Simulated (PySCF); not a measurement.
Removing an electron from `Cl[CH](Cl)[GeH]1[CH2]CCC[CH2]1`

C6H12Cl2Ge.
Atom-mapped SMILES: `[Cl:1][CH:2]([Cl:3])[GeH:4]1[CH2:5][CH2:6][CH2:7][CH2:8][CH2:9]1` (hydrogens: H10 on C2; H11 on Ge4; H12, H13 on C5; H14, H15 on C6; H16, H17 on C7; H18, H19 on C8; H20, H21 on C9)

Cartesian coordinates in Å at the PBE0-D3(BJ)/def2-SVP level; atoms count from 1:
```
atom  x, y, z in Å
Cl1    2.702    0.361    1.981
C2     2.872    0.453    0.205
Cl3    3.481    2.051   -0.304
Ge4    1.110    0.121   -0.648
C5    -0.124    1.515   -0.069
C6    -1.575    1.053   -0.219
C7    -1.890   -0.280    0.462
C8    -1.206   -1.503   -0.152
C9     0.316   -1.536    0.020
H10    3.642   -0.278   -0.072
H11    1.346    0.101   -2.173
H12    0.064    2.451   -0.615
H13    0.111    1.711    0.991
H14   -2.247    1.828    0.186
H15   -1.831    0.971   -1.292
H16   -2.981   -0.439    0.431
H17   -1.625   -0.214    1.534
H18   -1.462   -1.549   -1.227
H19   -1.640   -2.415    0.293
H20    0.576   -1.599    1.091
H21    0.754   -2.419   -0.470
```

Level: PBE0/def2-SVPD (PySCF). Frontier orbitals with their largest atomic shares (Löwdin; up to four atoms above 4 %):

```csv
orbital,ε (eV),main atoms
HOMO−3,-8.80,"Cl1 37 %, Cl3 34 %"
HOMO−2,-8.58,"Ge4 17 %, Cl1 17 %, H11 15 %, Cl3 12 %"
HOMO−1,-7.84,"Cl1 18 %, C2 18 %, Cl3 16 %, Ge4 13 %"
HOMO,-7.75,?
LUMO,-0.33,"Cl1 30 %, Cl3 27 %, C2 22 %, Ge4 7 %"
LUMO+1,0.38,"Cl1 19 %, Cl3 18 %, C2 16 %, Ge4 14 %"
LUMO+2,0.59,"Cl3 22 %, Ge4 16 %, C2 12 %, Cl1 12 %"
```

Question: What vertical ionisation energy does ΔSCF give, and how far is −ε(HOMO) from it?

Answer: ΔSCF: 9.36 eV (903 kJ/mol; threshold wavelength 132 nm); ⟨S²⟩ of the doublet left behind is 0.755, against 0.75 for a pure doublet. −ε(HOMO) is 7.75 eV, 1.61 eV below it. In exact Kohn–Sham theory the two would be equal; PBE0 (global hybrid, 25 % exact exchange) falls short of its own ΔSCF value by 17 %. Holes in the HOMO−1 and HOMO−2 were tried too where these lie within 1.2 eV of the HOMO; the lowest converged state counts.

Question: On which atoms does the HOMO lie?

Answer: C9 (sp3 carbon bound to germanium) 21 %, Ge4 (germanium bonded to 3 C and H) 16 %, Cl3 (alkyl chlorine) 12 %, C5 (sp3 carbon bound to germanium) 11 %, so no atom holds as much as 40 %. The HOMO−1 lies 0.09 eV lower.

Question: With α = 125.9 au, estimate the like-pair dispersion coefficient by London's formula C6 = (3/4)α²I.

Answer: I = 0.3441 Eh, so C6 ≈ 4090 au, a rough estimate.

Question: What kinetic energy would electrons from this vertical process carry with 118.2 nm light (10.49 eV)?

Answer: 10.49 − 9.36 = 1.13 eV.

Question: What total energies stand behind the ΔSCF value?

Answer: E(N) = -3231.73853 Eh and E(N − 1) = -3231.39445 Eh at the same geometry, 0.34408 Eh apart.

Question: Shift the occupied levels rigidly so that −ε(HOMO) equals the ΔSCF value. What binding energies result?

Answer: The shift is +1.61 eV: HOMO 9.36, HOMO−1 9.45, HOMO−2 10.19, HOMO−3 10.41 eV. A rigid shift is only a rough guide to the deeper ionisations.

One conformer (not necessarily the lowest) at the PBE0-D3(BJ)/def2-SVP geometry, without solvent, vibrations or thermal averaging. The calculation is non-relativistic, for germanium too.

The TDDFT PBE0/def2-SVPD run behind this (21 atoms in its input) took 8.9 min of wall time on one thread of Arm Neoverse V2, with a peak memory of 1.5 GiB. The host was shared with other jobs, which can slow a run.
